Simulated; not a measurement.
Md2+, 99 electrons, occupied as [Rn] 5f13. Calculated with a radial shooting solver on a logarithmic mesh with Libxc functionals: Dirac Kohn-Sham, PBE, spin-unpolarised, spherical densities, finite nucleus; open shells fill j = l - 1/2 first; Fermi nuclear charge, rms radius 5.89 fm (estimated from 0.836 A^(1/3) + 0.57 fm).

Unscreened Slater integrals over Kohn-Sham orbitals (cm^-1). Large and small components are both included.

F0(5f7/2,5f7/2): 182880
F2(5f7/2,5f7/2): 89193
F4(5f7/2,5f7/2): 57846
F6(5f7/2,5f7/2): 42354
F0(5f7/2,5f5/2): 186190
F2(5f7/2,5f5/2): 90979
F4(5f7/2,5f5/2): 59073
G2(5f7/2,5f5/2): 90813
G4(5f7/2,5f5/2): 58987
G6(5f7/2,5f5/2): 43221
F0(5f7/2,6p3/2): 137420
F2(5f7/2,6p3/2): 57395
G2(5f7/2,6p3/2): 35932
G4(5f7/2,6p3/2): 26468
F0(5f7/2,6p1/2): 157050
G4(5f7/2,6p1/2): 38380
F0(5f5/2,5f5/2): 189660
F2(5f5/2,5f5/2): 92952
F4(5f5/2,5f5/2): 60450
F0(5f5/2,6p3/2): 138710
F2(5f5/2,6p3/2): 56715
G2(5f5/2,6p3/2): 34003
G4(5f5/2,6p3/2): 25280
F0(5f5/2,6p1/2): 158990
G2(5f5/2,6p1/2): 51748
F0(6p3/2,6p3/2): 119540
F2(6p3/2,6p3/2): 65092
F0(6p3/2,6p1/2): 129590
G2(6p3/2,6p1/2): 63927
F0(6p1/2,6p1/2): 143980

The run behind this took 0.18 s of wall time on one thread (processor not recorded).
